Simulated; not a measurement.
Polarisabilities and homonuclear dispersion coefficients (atomic units). All-electron calculation, scalar-relativistic Kohn-Sham, LDA (Slater exchange, Perdew-Wang correlation), spin-polarised, spherical densities, finite nucleus; open shells are filled with parallel spins first (spin-orbit coupling, left out, can overturn this in heavy ions); Fermi nuclear charge, rms radius of each element as measured or else 0.836 A^(1/3) + 0.57 fm. Program: a radial shooting solver on a logarithmic mesh with Libxc functionals. Response by self-consistent Sternheimer equations with the Hartree and adiabatic LDA kernel, the relativistic mass of each level held fixed and spin-orbit coupling left out. For heavy and open-shell atoms this level of theory can miss by tens of per cent. "Uncoupled" leaves out the induced potential. Quadrupole and octupole values are given only where no p, d or f shell is open.

species      configuration  alpha1 (bohr^3)  alpha1, uncoupled  alpha2 (bohr^5)  alpha3 (bohr^7)     C6      C8  recommended alpha1
Ba+               [Xe] 6s1            110.6              146.4             6257            31530   1150  128600                   -
Hs       [Rn] 5f14 6d6 7s2            45.79              97.05                -                -  574.5       -            36 +/- 4
Es           [Rn] 5f11 7s2            113.6              205.5                -                -   1597       -          118 +/- 20
Kr                    [Kr]            18.08              27.79            111.0             1514  140.9    4547      16.78 +/- 0.02
Ti3+              [Ar] 3d1            2.318              3.308                -                -  6.016       -                   -
B2+               [He] 2s1            6.802              8.043            7.642            32.11  8.835   79.46                   -
Pu            [Rn] 5f6 7s2            142.1              302.5                -                -      -       -          132 +/- 20
Sn3+         [Kr] 4d10 5s1            8.583              13.32            21.84            124.5  35.00   535.7                   -

Recommended values: Schwerdtfeger and Nagle, table of static dipole polarisabilities (2023 update), measured or computed.

Timing: 8 timed runs behind this took 0.28 to 5.2 s of wall time each (median 2.7 s), on one thread (processor not recorded).
